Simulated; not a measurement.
Program: an electronic-structure code. Geometries: PBE0-D4/def2-TZVP. ΔE: electronic, gas phase. CCSD(T)/CBS adds triple-zeta CCSD(T) − MP2 to the extrapolated MP2 energy (def2 sets, frozen cores). DFT in def2-TZVPP. Elements past krypton have def2 core potentials. For Sn outer-core shells are correlated without core-valence functions, which leaves a few kJ/mol of doubt a bond. Scalar relativity is left out up to krypton.

`C[CH](Cl)[SnH3]` + `[ZnH2]` → `C[CH](Cl)[ZnH]` + `[SnH4]`  (formal exchange of groups at a C–Sn bond)

`C[CH](Cl)[SnH3]`:

Cartesian coordinates in Å:
```
C 0.790 -1.287 -0.012
C 0.571 0.125 0.478
Cl 0.275 0.130 2.251
Sn -1.097 1.131 -0.472
H 1.626 -1.760 0.511
H 1.018 -1.278 -1.082
H -0.096 -1.907 0.143
H 1.469 0.726 0.337
H -0.820 1.189 -2.160
H -2.501 0.220 -0.146
H -1.235 2.710 0.152
```

`[ZnH2]`:

```xyz
3

Zn    0.000    0.000    0.000
H     0.751    0.772    1.107
H    -0.751   -0.772   -1.107
```

`C[CH](Cl)[ZnH]`:

Cartesian coordinates in Å:
```
C 1.087 -0.423 -0.178
C -0.269 -0.185 0.445
Cl -0.097 0.956 1.860
Zn -1.652 0.735 -0.603
H 1.803 -0.817 0.550
H 0.991 -1.155 -0.987
H 1.511 0.490 -0.602
H -0.642 -1.105 0.895
H -2.732 1.505 -1.380
```

`[SnH4]`:

```xyz
5

Sn    0.000    0.000    0.000
H     0.821   -0.164   -1.484
H     1.133    0.065    1.271
H    -1.034   -1.335    0.228
H    -0.920    1.434   -0.015
```

Q: Is it downhill or uphill in electronic energy at CCSD(T)/CBS, and by how much? (Best estimate.)

A: the program gave: Nearly level: ΔE = -0.02 eV.

Q: What do these levels give: PBE-D4, B2PLYP, CCSD/def2-TZVPP, HF/def2-QZVPP, HF/CBS(def2), MP2/CBS(def2)? (Best estimate.)

A: Computed: PBE-D4 -0.08, B2PLYP -0.08, CCSD/def2-TZVPP -0.05, HF/def2-QZVPP -0.07, HF/CBS(def2) -0.07, MP2/CBS(def2) 0.01 eV.

Largest T1 diagnostic among the species: 0.016.

The D4 term adds +0.06 eV with B3LYP and +0.04 eV with PBE0; it sums over pairs of atoms, weighted by their polarisabilities, and B3LYP, whose exchange is more repulsive, gets the larger term.

B3LYP here is the variant with VWN-RPA as its local correlation; programs differ in this.

Wall times of runs on species here (3 to 11 atoms): PBE-D4/def2-TZVPP single point (4 runs), 0.71 to 2.6 s each on 2 to 4 threads; PBE0-D4/def2-TZVPP single point (4 runs), 0.6 to 3.2 s each on 2 to 4 threads; CCSD(T)/def2-QZVPP single point, 3.9 s on one NVIDIA H100 GPU, with 2 threads; PBE0-D4/def2-TZVP vibrational analysis (2 runs), 9 to 22 s each on 2 threads; MP2/def2-QZVPP single point, 19 s on 4 threads; CCSD(T)/def2-TZVPP single point (2 runs), 4.3 s to 3 min each on 2 to 4 threads. They ran on various AMD EPYC and Arm Neoverse processors (where recorded). Some hosts and some GPUs were shared with other jobs. The program was a development build.
